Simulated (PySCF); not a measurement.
Intended: C₂H₁₀BNSi (SMILES CB(C)[SiH2]N), singlet, geometry from GFN2-xTB, PBE0/6-31G, IEF-PCM(water) run with PySCF.

Input for PySCF:
```python
from pyscf import gto, scf, dft, solvent

mol = gto.Mole()
mol.atom = '''
    Si    0.92940338   -0.66658501   -0.18125351
    N     2.00086958    0.65828137   -0.51251799
    B    -0.87043936    0.02384502    0.19287800
    C    -2.08885083   -0.97109571    0.27510589
    C    -1.13864756    1.56218913    0.40659142
    H     1.07694157   -1.48671074   -1.39821587
    H     1.45033890   -1.54699022    0.90018641
    H     2.95162353    0.45006221   -0.77188997
    H     1.99656839    1.44666251    0.11439167
    H    -2.93288473   -0.60284583    0.85716156
    H    -1.82799629   -1.96222224    0.64254899
    H    -2.45997325   -1.11785425   -0.74201798
    H    -2.18644341    1.85272099    0.34230963
    H    -0.57031828    2.18697141   -0.28109855
    H    -0.79840353    1.83864114    1.40722527
'''
mol.basis = '6-31g'
mol.verbose = 4
mol.build()

mf = dft.RKS(mol)
mf.xc = 'pbe0'
mf = mf.PCM()
mf.with_solvent.method = 'IEF-PCM'
mf.with_solvent.eps = 'water'
mf.kernel()
```

Output, abridged:

```
DIIS = <class 'pyscf.scf.diis.CDIIS'>
diis_start_cycle = 1
diis_space = 8
diis_damp = 0
SCF conv_tol = 1e-09
SCF conv_tol_grad = None
SCF max_cycles = 50
direct_scf = True
direct_scf_tol = 1e-13
XC library pyscf.dft.libxc version 7.1.2
    S. Lehtola, C. Steigemann, M. J. T. Oliveira, and M. A. L. Marques,  SoftwareX 7, 1–5 (2018)
XC functionals = pbe0
    C. Adamo and V. Barone,  J. Chem. Phys. 110, 6158 (1999)
    M. Ernzerhof and G. E. Scuseria,  J. Chem. Phys. 110, 5029 (1999)
radial grids:
    Treutler-Ahlrichs [JCP 102, 346 (1995); DOI:10.1063/1.469408] (M4) radial grids

becke partition: Becke, JCP 88, 2547 (1988); DOI:10.1063/1.454033
pruning grids: <function nwchem_prune>
grids dens level: 3
symmetrized grids: False
atomic radii adjust function: <function treutler_atomic_radii_adjust>
small_rho_cutoff = 0
******** <class 'pyscf.solvent.pcm.PCM'> (In testing) ********

WARN: PCM is an experimental feature. It is still in testing.
Features and APIs may be changed in the future.

lebedev_order = 29 (302 grids per sphere)
eps = water
frozen = False
Set gradient conv threshold to 3.16228e-05
Initial guess from minao.
tot grids = 173448
Traceback (most recent call last):
  File "input.py", line 30, in <module>
  File "<string>", line 2, in kernel
  File "site-packages/pyscf/scf/hf.py", line 2099, in scf
  File "site-packages/pyscf/scf/hf.py", line 132, in kernel
  File "site-packages/pyscf/solvent/_attach_solvent.py", line 88, in get_veff
  File "site-packages/pyscf/solvent/ddcosmo.py", line 764, in kernel
  File "site-packages/pyscf/solvent/pcm.py", line 470, in _get_vind
  File "site-packages/pyscf/solvent/pcm.py", line 433, in build
TypeError: unsupported operand type(s) for -: 'str' and 'float'
```

Task: Why isn't this the intended calculation, and what should change?

Result: Eps was given the solvent's name. The program stops before any SCF cycle: `TypeError: unsupported operand type(s) for -: 'str' and 'float'`. Mend: 78.3553.
```diff
 mf.with_solvent.method = 'IEF-PCM'
-mf.with_solvent.eps = 'water'
+mf.with_solvent.eps = 78.3553
 mf.kernel()
```
The mended run converges to -450.92297 Eh.
